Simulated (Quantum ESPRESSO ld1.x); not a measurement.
Po38+, 46 electrons, occupied as [Kr] 4d10. Calculated with ld1.x of Quantum ESPRESSO 7.5: Dirac Kohn-Sham, BLYP, spin-unpolarised, spherical densities, point nucleus.

Normalised radial functions P(r) = r R(r) (large component), r in bohr:

```
   r/bohr * 4p1/2 (the largest magnitude, 1.99, reaches the edge; | marks zero)
 0.002255                             |*
 0.002866                             |*
 0.003643                             | *
 0.004632                             | *
 0.005888                             |  *
 0.007485                             |   *
 0.009516                             |    *
  0.01219                             |      *
   0.0155                             |        *
  0.01971                             |         *
  0.02505                             |          *
  0.03185                             |           *
  0.04049                             |         *
  0.05147                             |    *
  0.06543                           * |
  0.08384                   *         |
   0.1066             *               |
   0.1355              *              |
   0.1722                        *    |
    0.219                             |          *
   0.2784                             |                       *
   0.3539                             |                          *
   0.4499                             |                   *
   0.5765                             |        *
   0.7328                             |  *
   0.9316                             *
    1.184                             *
```

4p1/2: eigenvalue -2239.5 eV, 2 radial nodes at r = 0.0615, 0.187 bohr, <r> = 0.344 bohr, 90 % of the charge inside 0.495 bohr.

The calculation behind this needed 1.3 s of wall time on one thread (processor not recorded).
